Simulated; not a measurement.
Relaxation path of C6H6Si (drawn as C#CCC1=[SiH]C1=C). Level of theory: PBE0/def2-TZVP, restricted.

```xyz
13

Si     1.8591    -0.7750     0.3172
C      0.4026    -0.3712    -0.3799
C     -0.8843    -0.8192    -0.9753
C     -1.9250    -0.8324     0.0543
C      1.3059     0.8093     0.0854
C      1.4987     2.1123     0.2127
C     -2.7822    -0.8433     0.9020
H      2.8472    -1.7567     0.7880
H     -0.7645    -1.8400    -1.3935
H     -1.1769    -0.1212    -1.7864
H      0.7454     2.8060    -0.1348
H      2.4084     2.4841     0.6641
H     -3.5345    -0.8528     1.6463
```
Charge 0, spin multiplicity 1.

Energy above the end point at the optimiser's evaluations (trial steps that it rejected included):

```tsv
evaluation	kcal/mol
1	29.41
7	17.66
12	17.46
18	17.24
23	13.58
29	6.36
34	1.53
40	1.34
45	0.26
51	0.02
56	0.00
62	0.00
```

Distances along the way (Å):

```
evaluation  Si1–C5
----------  ------
1             1.69
13            1.80
25            1.94
37            2.65
49            2.65
62            2.66
```

Outcome: it rearranges (lost Si1–C5), opening to a singlet allenyl silylene, SMILES [H][Si]C(=C=C)CC#C; minimum (Cs). On the way the run lingered on a plateau 17.6 kcal/mol above its end. Another start of this set ends 53.0 kcal/mol lower at this level (C1=CC2=C[Si@H]2C=C1; C1).
